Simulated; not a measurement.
Input (BLYP/def2-TZVPD):

Input:
```yaml
crystal:
  periodic: [false, false, false]
  atoms:
    - {symbol: Ca, position_ang: [0.08875885, -1.41844700, -0.20576368]}
    - {symbol: Cl, position_ang: [0.91081076, 1.02699086, -0.79132355]}
    - {symbol: Cl, position_ang: [-1.01523293, 0.64177031, 1.03339847]}
basis:
  gaussian:
    orbitals: def2-TZVPD
hamiltonian:
  xc: {name: BLYP}
magnetization: {spin_polarized: true, initial_magnetization: 2}
output: {forces: true}
```

Output:

```
WARN dft: RAYON_NUM_THREADS=1 ignored (pool sized by the plan → 1); use --threads N
Functional definition: BLYP
integrals: 0.06 GiB planned
927 factors; their error is unknown
mean field: 0.47 GiB planned
mean field evaluation 1: about -43484.5548 eV, gradient 1.3e1 eV
mean field evaluation 2: about -43483.7685 eV, gradient 1.9e1 eV
mean field evaluation 4: about -43485.4973 eV, gradient 8.6e-1 eV
mean field evaluation 8: about -43485.4532 eV, gradient 5.7e-2 eV
mean field evaluation 16: about -43485.4532 eV, gradient 2.5e-5 eV
mean field evaluation 32: about -43485.4532 eV, gradient 1.2e-5 eV
mean field evaluation 64: about -43484.0341 eV, gradient 7.7e-2 eV
mean field evaluation 96: about -43483.6465 eV, gradient 6.8e0 eV
mean field -43485.45320555 eV, -1598.0609298050 hartree, gradient 2.4e-5 eV, S^2 2.002315; 8 other end points of the search recorded, 0 dependent functions left out
the calculation of the forces begins
reference -43485.45349983 eV, -1598.0609406198 hartree; 28, 26 occupied and 100, 102 virtual orbitals, 927 factors
Total energy: -43485.45349983 eV, -1598.0609406198 hartree
Atom 0 at     0.088759    -1.418447    -0.205764 Å, force     0.005095    -0.081417    -0.011811 eV/Å
Atom 1 at     0.910811     1.026991    -0.791324 Å, force     0.145485     0.070316    -0.134339 eV/Å
Atom 2 at    -1.015233     0.641770     1.033398 Å, force    -0.150579     0.011101     0.146150 eV/Å
Dipole moment:     0.035425    -0.566120    -0.082123 e Å
```
